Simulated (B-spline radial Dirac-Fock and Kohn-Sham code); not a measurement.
Ionisation of each subshell: Ra³⁺

System: radium as Ra³⁺ in the configuration [Xe] 4f14 5d10 6s2 6p5; nuclear rms radius 5.7211 fm (A = 226).

Input of the calculation (task.json; shells as n, l, electrons):

```json
{"items": [{
  "Z": 88,
  "q": 3,
  "cfg": [[1, 0, 2], [2, 0, 2], [2, 1, 6], [3, 0, 2], [3, 1, 6], [3, 2, 10], [4, 0, 2], [4, 1, 6], [4, 2, 10], [4, 3, 14], [5, 0, 2], [5, 1, 6], [5, 2, 10], [6, 0, 2], [6, 1, 5]],
  "A": 226,
  "rrms": 5.7211,
  "do": ["binding"]
}]}
```

Command: `python xray_run.py task.json out`

The computed values come from a B-spline atomic structure program: Dirac-Fock ΔSCF + Breit + QED. The model has no electron correlation. Energies are counted from the vacuum level. Subshells whose hole state is unreliable or did not converge are left out.

All terms are in eV, carry their sign (relaxation lowers the binding energy) and add up to the binding energy; ⟨r⟩ is the mean radius of the orbital in the initial state.

```
subshell  −ε (Koopmans)  relaxation    Breit      QED  binding energy  ⟨r⟩ (bohr)
      1s       104672.3      -99.44  -411.19  -218.72        103943.0       0.015
      2s        19416.4      -59.01   -49.73   -35.14         19272.5       0.060
   2p1/2        18666.7      -64.54   -82.32    -2.01         18517.8       0.049
   2p3/2        15587.4      -59.25   -45.44    -4.33         15478.4       0.059
      3s         4913.6      -32.57    -9.55    -8.25          4863.3       0.157
   3p1/2         4574.9      -34.05   -16.27    -0.70          4523.9       0.148
   3p3/2         3866.1      -31.15    -8.29    -1.13          3825.5       0.165
   3d3/2         3325.4      -34.69    -7.08     0.61          3284.2       0.143
   3d5/2         3179.6      -33.71    -4.60     0.24          3141.6       0.148
      4s         1267.2      -13.94    -2.05    -2.13          1249.1       0.343
   4p1/2         1115.8      -14.03    -3.63    -0.12          1098.0       0.343
   4p3/2          933.0      -12.48    -1.54    -0.24           918.7       0.377
   4d3/2          688.6      -12.65    -1.04     0.19           675.1       0.377
   4d5/2          654.4      -12.18    -0.46     0.10           641.9       0.387
   4f5/2          333.2      -12.71     0.15     0.16           320.8       0.384
   4f7/2          324.8      -12.47     0.40     0.13           312.8       0.390
      5s          296.1       -4.49    -0.36    -0.47           290.8       0.737
   5p1/2          237.4       -4.23    -0.66     0.00           232.5       0.774
   5d3/2          108.7       -3.03    -0.05     0.05           105.7       0.976
   5d5/2          102.8       -2.85     0.04     0.04           100.1       1.006
      6s          66.27       -0.67    -0.05    -0.09           65.46       1.676
      6p          44.40       -0.48    -0.04     0.00           43.88       2.060
```

For the deepest level, K (1s), the Breit terms make up -0.396 % of the binding energy, QED -0.210 % and orbital relaxation -0.096 %.

Going to the tabulated ground configuration of the next ion removes an electron from P2,3 (6p), computed at 43.88 eV. NIST lists 41 ± 1.7 eV as the ionisation energy of this species (theoretical), -2.88 eV from the computed value. Where a p, d or f shell is open in either ion the computed value averages over both j values and all terms, while the table refers to the lowest levels; that difference holds spin-orbit splitting (largest in heavy or highly charged ions), term energies where several electrons share open shells, and correlation, and it can reach 10 % or more.
